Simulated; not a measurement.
A set of 12 reactions (redistribution), with CCSD(T)/CBS values in kJ/mol:

```csv
reaction,ΔE
`P[SiH]1CC1` + `[AlH2][SiH2][SiH2]Cl` → `Cl[SiH2][SiH]1CC1` + `[AlH2][SiH2]P`,28.1
`C[S][Sn][OH]` + `C[CH](C)[SnH3]` → `C[CH](C)[Sn][OH]` + `C[S][SnH3]`,57.8
`C[CH2][Al]([SiH3])[Cl]` + `O/C(Cl)=C/[SiH3]` → `O/C([SiH3])=C/[SiH3]` + `C[CH2][Al]([Cl])[Cl]`,-203.2
`S=C[SiH2][SnH3]` + `O=C[SeH]` → `S=C[SiH2][SeH]` + `O=[CH][SnH3]`,-5.6
`[CH3][AlH][SiH](C)S` + `FC[SiH2]F` → `[CH3][AlH][CH2][SiH2]F` + `C[SiH](F)S`,-289.6
`[OH][Al]([F])[TeH]` + `C[SiH](N)Br` → `C[SiH](N)[TeH]` + `[OH][Al]([F])[Br]`,5.4
`[CH3][Al]([CH3])[CH2]F` + `[AlH2][SiH3]` → `[CH3][AlH][CH3]` + `F[CH2][AlH][SiH3]`,1.1
`OC[SiH2][SiH3]` + `C[NH][GeH2][OH]` → `C[NH][GeH2][SiH3]` + `OC[SiH2]O`,-63.1
`CNP` + `F[SiH2][GeH]([F])[Cl]` → `F[SiH2]P` + `C[NH][GeH]([F])[Cl]`,-69.3
`F[Si](F)(S)Cl` + `[SH][Zn][SH]` → `F[Si](F)(S)S` + `[SH][Zn][Cl]`,-1.4
`[F][GeH2][F]` + `C=C[CH2][SnH3]` → `C=C[CH2][GeH]([F])[F]` + `[SnH4]`,-19.0
`[BH2][GeH2][CH3]` + `F[SiH2][O][GeH3]` → `[BH2][GeH2][F]` + `C[SiH2][O][GeH3]`,85.2
```

Program: an electronic-structure code. Geometries: PBE0-D4/def2-TZVP. ΔE: electronic, gas phase. CBS: MP2 limit from def2 TZ/QZ plus the TZ coupled-cluster correction, frozen cores. This one scheme is used for every species. Double bonds are as drawn, so ΔE can hold a change between cis and trans. DFT in def2-TZVPP. B3LYP here is the variant with VWN-RPA as its local correlation; programs differ in this. Elements past krypton have def2 core potentials. For Br, Ge, Se, Sn, Te outer-core shells are correlated without core-valence functions, which leaves a few kJ/mol of doubt a bond. Scalar relativity is left out up to krypton. One conformer a species, not always the lowest. Close contacts that the SMILES don't draw, and that count in the energies: Cl···Al 2.53 Å in `[AlH2][SiH2][SiH2]Cl`.

Task: Give the mean, mean absolute and largest difference (level minus CCSD(T)/CBS, kJ/mol) for: PBE-D4, r2SCAN-D4, B3LYP-D4, ωB97M-V, B2PLYP, PBE, r2SCAN, B3LYP, MP2/def2-TZVPP, CCSD/def2-TZVPP, CCSD(T)/def2-TZVPP, HF/def2-QZVPP, MP2/CBS(def2), CCSD/CBS(def2). (An estimate is asked.)

Result: Computed: 
```csv
level,mean,mean absolute,largest
PBE-D4,7.9,10.8,31.0
r2SCAN-D4,2.5,5.0,16.0
B3LYP-D4,2.2,5.0,14.0
ωB97M-V,-0.2,3.1,-7.7
B2PLYP,0.8,2.9,-6.0
PBE,8.2,11.1,31.1
r2SCAN,2.6,5.1,15.8
B3LYP,2.7,6.1,14.3
MP2/def2-TZVPP,-1.1,3.2,-14.1
CCSD/def2-TZVPP,-0.8,1.7,-4.5
CCSD(T)/def2-TZVPP,0.4,2.0,4.3
HF/def2-QZVPP,-5.3,7.2,-19.3
MP2/CBS(def2),-1.5,4.1,-18.4
CCSD/CBS(def2),-1.2,1.6,-3.5
```

The largest T1 diagnostic in the set is 0.016, for `C[S][Sn][OH]` (customary mark 0.02).

CCSD(T)/CBS is a level of theory with its own doubt, and the functionals carry their triple-zeta basis error, so these figures describe this set and don't rank the functionals.

Wall times of runs on species here (4 to 14 atoms): PBE-D4/def2-TZVPP single point (48 runs), 0.71 to 7.5 s each on 2 to 8 threads, plus one NVIDIA H100 GPU for one of the runs; CCSD(T)/def2-QZVPP single point (3 runs), 3.9 to 4.8 s each on one NVIDIA H100 GPU, with 2 threads; MP2/def2-QZVPP single point (43 runs), 5.5 to 34 s each on 2 to 8 threads, plus one NVIDIA H100 GPU for 2 of the runs; PBE0-D4/def2-TZVP vibrational analysis (36 runs), 20 s to 13 min each on 2 to 8 threads, plus one NVIDIA H100 GPU for 2 of the runs. They ran on various AMD EPYC, Arm Neoverse and Intel Xeon processors (where recorded). Some hosts and some GPUs were shared with other jobs. The program was a development build.
